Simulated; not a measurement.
Reactions of CH10N2Si2 (`CN[SiH](N)[SiH3]`).

Isolated molecules relaxed with PBE0-D4/def2-TZVP; ΔE leaves out vibrations. CCSD(T)/CBS is the MP2 limit (def2-TZVPP, def2-QZVPP) plus CCSD(T) − MP2 in def2-TZVPP, frozen cores. This one scheme is used for every species. def2 core potentials past Kr. For In outer-core shells are correlated without core-valence functions, which leaves a few kJ/mol of doubt a bond. Each species was taken in one conformer, which may not be the lowest.

Order these by ΔE at CCSD(T)/CBS, lowest first. (An estimate is asked.)
A. `CN[SiH](N)[SiH3]` + `CCl` → `N[SiH]([SiH3])CCl` + CH₃NH₂
B. `CN[SiH](N)[SiH3]` + `[SiH3]CS` → `[SiH3][SiH2]CS` + `CN[SiH2]N`
C. `CN[SiH](N)[SiH3]` + `[OH][In]([SH])[O][SiH3]` → `[SiH3][O][In]([SH])[O][SiH3]` + `CN[SiH2]N`
D. `CN[SiH](N)[SiH3]` + `CCBS` → `CCBSC` + `N[SiH](N)[SiH3]`
E. `CN[SiH](N)[SiH3]` + `COB(N)O` → `COB(N)OC` + `N[SiH](N)[SiH3]`
F. `CN[SiH](N)[SiH3]` + `O[SiH](O)S` → `O[SiH](O)S[SiH3]` + `CN[SiH2]N`

C (-1.13 eV), F (-0.75 eV), D (-0.35 eV), B (-0.08 eV), E (+0.16 eV), A (+0.64 eV).

Largest T1 diagnostic: 0.016, for `[OH][In]([SH])[O][SiH3]`.

Wall-clock times of runs on species here: PBE0-D4/def2-TZVP vibrational analysis (11 runs), 16 s to 4.3 min each. They ran on 2 to 8 threads of various AMD EPYC, Arm Neoverse and Intel Xeon processors (where recorded). Some shared hosts; development build.
